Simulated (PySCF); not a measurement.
Ca, charge +2, triplet (a state made from the parent by changing its charge; the spin is typed, not shown lowest); PySCF with SVWN5/6-31G*.

PySCF was given this input:
```python
from pyscf import gto, scf, dft

mol = gto.Mole()
mol.atom = '''
    Ca    0.00000000    0.00000000    0.00000000
'''
mol.basis = '6-31g*'
mol.charge = 2
mol.spin = 2
mol.verbose = 4
mol.build()

mf = dft.ROKS(mol)
mf.xc = 'lda,vwn'
mf.kernel()
```

Output, abridged:

```
PySCF version 2.14.0

[INPUT] verbose = 4
[INPUT] num. atoms = 1
[INPUT] num. electrons = 18
[INPUT] charge = 2
[INPUT] spin (= nelec alpha-beta = 2S) = 2
[INPUT] symmetry False subgroup None
[INPUT] Mole.unit = angstrom
[INPUT] Symbol           X                Y                Z      unit          X                Y                Z       unit  Magmom
[...]
nuclear repulsion = 0
number of shells = 10
number of NR pGTOs = 75
number of NR cGTOs = 22
basis = 6-31g*
ecp = {}

******** <class 'pyscf.dft.roks.ROKS'> ********
method = ROKS
initial guess = minao
damping factor = 0
level_shift factor = 0
DIIS = <class 'pyscf.scf.diis.CDIIS'>
diis_start_cycle = 1
diis_space = 8
diis_damp = 0
SCF conv_tol = 1e-09
SCF conv_tol_grad = None
SCF max_cycles = 50
direct_scf = True
direct_scf_tol = 1e-13
num. doubly occ = 8  num. singly occ = 2
XC library pyscf.dft.libxc version 7.1.2
    S. Lehtola, C. Steigemann, M. J. T. Oliveira, and M. A. L. Marques,  SoftwareX 7, 1–5 (2018)
XC functionals = lda,vwn
    P. A. M. Dirac,  Math. Proc. Cambridge Philos. Soc. 26, 376 (1930)
    F. Bloch,  Z. Phys. 57, 545 (1929)
    S. H. Vosko, L. Wilk, and M. Nusair,  Can. J. Phys. 58, 1200 (1980)
radial grids:
    Treutler-Ahlrichs [JCP 102, 346 (1995); DOI:10.1063/1.469408] (M4) radial grids

becke partition: Becke, JCP 88, 2547 (1988); DOI:10.1063/1.454033
pruning grids: <function nwchem_prune>
grids dens level: 3
symmetrized grids: False
atomic radii adjust function: <function treutler_atomic_radii_adjust>
small_rho_cutoff = 0
Set gradient conv threshold to 3.16228e-05
tot grids = 20424
init E= -675.633846096694
[...]
cycle= 1 E= -673.775354169951  delta_E= 1.86  |g|= 0.333  |ddm|= 1.43
[...]
cycle= 2 E= -673.837649879902  delta_E= -0.0623  |g|= 0.0681  |ddm|=  2.3
[...]
cycle= 3 E= -673.838573031586  delta_E= -0.000923  |g|= 0.0439  |ddm|= 1.72
[...]
cycle= 4 E= -673.839102911129  delta_E= -0.00053  |g|= 0.0372  |ddm|= 1.72
[...]
cycle= 5 E= -673.839459203716  delta_E= -0.000356  |g|= 0.0302  |ddm|= 1.71
[...]
cycle= 6 E= -673.838474478523  delta_E= 0.000985  |g|= 0.0433  |ddm|= 1.71
[...]
cycle= 7 E= -673.839332215144  delta_E= -0.000858  |g|= 0.032  |ddm|= 0.0444
[...]
cycle= 8 E= -673.839279650886  delta_E= 5.26e-05  |g|= 0.0325  |ddm|= 1.71
[...]
cycle= 9 E= -673.839407358757  delta_E= -0.000128  |g|= 0.0304  |ddm|= 0.0239
[...]
cycle= 10 E= -673.839341668266  delta_E= 6.57e-05  |g|= 0.0317  |ddm|= 1.71
[...]
[...]
[...]
cycle= 22 E= -673.838121522445  delta_E= 0.000454  |g|= 0.0458  |ddm|= 0.864
[...]
cycle= 23 E= -673.839141140483  delta_E= -0.00102  |g|= 0.0345  |ddm|= 0.515
[...]
cycle= 24 E= -673.838530271345  delta_E= 0.000611  |g|= 0.042  |ddm|= 1.71
[...]
cycle= 25 E= -673.838954081736  delta_E= -0.000424  |g|= 0.037  |ddm|= 0.304
[...]
cycle= 26 E= -673.838853117598  delta_E= 0.000101  |g|= 0.0382  |ddm|= 0.153
[...]
cycle= 27 E= -673.838766680475  delta_E= 8.64e-05  |g|= 0.0392  |ddm|= 0.265
[...]
cycle= 28 E= -673.839308905788  delta_E= -0.000542  |g|= 0.0322  |ddm|= 1.48
[...]
cycle= 29 E= -673.839146969315  delta_E= 0.000162  |g|= 0.0347  |ddm|= 0.626
[...]
cycle= 30 E= -673.838788647091  delta_E= 0.000358  |g|= 0.039  |ddm|= 0.568
[...]
cycle= 31 E= -673.838764158735  delta_E= 2.45e-05  |g|= 0.0393  |ddm|= 0.0205
[...]
cycle= 32 E= -673.83855018001  delta_E= 0.000214  |g|= 0.0421  |ddm|= 0.995
[...]
cycle= 33 E= -673.837890931056  delta_E= 0.000659  |g|= 0.0489  |ddm|= 1.52
[...]
cycle= 34 E= -673.838270109107  delta_E= -0.000379  |g|= 0.0451  |ddm|= 1.51
[...]
cycle= 35 E= -673.839396797914  delta_E= -0.00113  |g|= 0.0309  |ddm|= 1.32
[...]
cycle= 36 E= -673.839101031014  delta_E= 0.000296  |g|= 0.0353  |ddm|= 1.67
[...]
cycle= 37 E= -673.838729473736  delta_E= 0.000372  |g|= 0.0394  |ddm|= 1.53
[...]
cycle= 38 E= -673.839059311441  delta_E= -0.00033  |g|= 0.0359  |ddm|= 1.03
[...]
cycle= 39 E= -673.838510836579  delta_E= 0.000548  |g|= 0.0424  |ddm|= 1.53
[...]
cycle= 40 E= -673.83851311442  delta_E= -2.28e-06  |g|= 0.0424  |ddm|= 0.0405
[...]
cycle= 41 E= -673.839014992286  delta_E= -0.000502  |g|= 0.0365  |ddm|= 0.151
[...]
cycle= 42 E= -673.839144113116  delta_E= -0.000129  |g|= 0.0347  |ddm|= 1.66
[...]
cycle= 43 E= -673.837693669177  delta_E= 0.00145  |g|= 0.0507  |ddm|= 0.704
[...]
cycle= 44 E= -673.83706812983  delta_E= 0.000626  |g|= 0.0561  |ddm|= 0.452
[...]
cycle= 45 E= -673.835449636252  delta_E= 0.00162  |g|= 0.0697  |ddm|=  1.4
[...]
cycle= 46 E= -673.837814646594  delta_E= -0.00237  |g|= 0.0497  |ddm|= 0.678
[...]
cycle= 47 E= -673.839056566012  delta_E= -0.00124  |g|= 0.0357  |ddm|= 1.71
[...]
cycle= 48 E= -673.838880423869  delta_E= 0.000176  |g|= 0.0379  |ddm|= 0.161
[...]
cycle= 49 E= -673.838637655774  delta_E= 0.000243  |g|= 0.0409  |ddm|= 1.61
[...]
cycle= 50 E= -673.838100351372  delta_E= 0.000537  |g|= 0.0469  |ddm|= 0.231
SCF not converged.
SCF energy = -673.838100351372
```

The run did not converge; its last values are not results.
